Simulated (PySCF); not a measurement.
## [Yb(mal)]+ at several levels of theory

Computed with PySCF 2.14.0 (density fitting, no spin-orbit coupling) at the geometry relaxed with PBE0:

```xyz
9
[Yb(mal)]+ (singlet in the valence; each metal's 4f electrons, 14 of them, lie in its core potential, out of spins and levels)
Yb    0.0000    0.0000   -0.4849
O     1.4095    0.0000    1.2201
O    -1.4095    0.0000    1.2201
C     1.2355    0.0000    2.4812
C    -1.2355    0.0000    2.4812
C     0.0000    0.0000    3.1386
H     2.1489    0.0000    3.1031
H    -2.1489    0.0000    3.1031
H     0.0000    0.0000    4.2293
```

```
level                                                              basis    state  HOMO (eV)  gap (eV)  charge on Yb1 (e)  population of f-type functions on Yb1 (polarisation alone where 4f lies in the core)  dipole about the centre of mass (D)  largest force component (eV/Å)
 PBE0      Yb lcecp-0-SVP with ECP60, O def2-SVP, C def2-SVP, H def2-SVP  singlet          –         –               1.34                                                                                  0.01                                 3.51                            0.00
TPSSh                                                           the same  singlet          –         –               1.32                                                                                  0.01                                 3.42                            0.54
 PBE0  Yb lcecp-0-TZVP with ECP60, O def2-TZVP, C def2-TZVP, H def2-TZVP  singlet          –         –               1.49                                                                                  0.02                                 3.48                            0.50
```

In the lcecp rows the 4f levels are missing from HOMO and gap, and the state counts the valence alone.

Charges are Mulliken's, which hang on the basis. The relaxation used the grid (50, 194), these runs (75, 302) or, all-electron (x2c bases, spin-free X2C Hamiltonian), (99, 590).

(1) What does B3LYP with Yb lcecp-0-SVP with ECP60, O def2-SVP, C def2-SVP, H def2-SVP give here?

An lcecp potential fixes the number of 4f electrons, so in runs with it no electron can move into or out of that shell.

## Answers

(1) state singlet, charge on Yb1 (e) 1.30, population of f-type functions on Yb1 (polarisation alone where 4f lies in the core) 0.01, dipole about the centre of mass (D) 3.37, largest force component (eV/Å) 0.35. Time: 7.8 s on 2 threads of Intel(R) Xeon(R) Platinum 8488C (Sapphire Rapids) (shared host), from an already converged density.
